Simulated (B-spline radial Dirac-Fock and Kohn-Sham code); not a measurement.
Subshell cross sections of Fm⁴⁺, photon energy Mg Kα (1253.6 eV)

System: fermium as Fm⁴⁺, [Rn] 5f10.

The computed values come from a radial atomic solver: a relativistic central-field model (Hartree-Slater potential of the initial state, Latter tail, multipole expansion of the photon field, Dirac-Fock thresholds). The asymmetry parameter β is from the dipole term alone. Kinetic energies are from the vacuum level. Open shells are spread statistically over j, without multiplet splitting.

| subshell | electrons | binding (eV) | kinetic (eV) | σ (kb) | β |
| --- | --- | --- | --- | --- | --- |
| 4d3/2 | 4 | 1128.8 | 124.8 | 192 | -0.30 |
| 4d5/2 | 6 | 1062.2 | 191.4 | 321 | 0.05 |
| 4f5/2 | 6 | 648.6 | 605.0 | 689 | 0.63 |
| 4f7/2 | 8 | 630.7 | 622.9 | 890 | 0.68 |
| 5s | 2 | 514.0 | 739.6 | 14.4 | 1.19 |
| 5p1/2 | 2 | 430.1 | 823.5 | 10.5 | 0.74 |
| 5p3/2 | 4 | 334.4 | 919.2 | 51.9 | 0.93 |
| 5d3/2 | 4 | 209.4 | 1044.2 | 54.5 | 0.70 |
| 5d5/2 | 6 | 194.9 | 1058.7 | 83.5 | 1.10 |
| 5f5/2 | 4.29 | 58.48 | 1195.1 | 49.2 | 0.97 |
| 5f7/2 | 5.71 | 56.24 | 1197.4 | 62.3 | 1.01 |
| 6s | 2 | 115.4 | 1138.2 | 3.53 | 1.31 |
| 6p1/2 | 2 | 86.91 | 1166.7 | 2.39 | 1.01 |
| 6p3/2 | 4 | 69.23 | 1184.4 | 9.49 | 1.07 |

Branching ratios of the spin-orbit partners (statistical value in brackets): 4d 1.67 (1.50), 4f 1.29 (1.33), 5p 4.92 (2.00), 5d 1.53 (1.50), 5f 1.27 (1.33), 6p 3.98 (2.00).
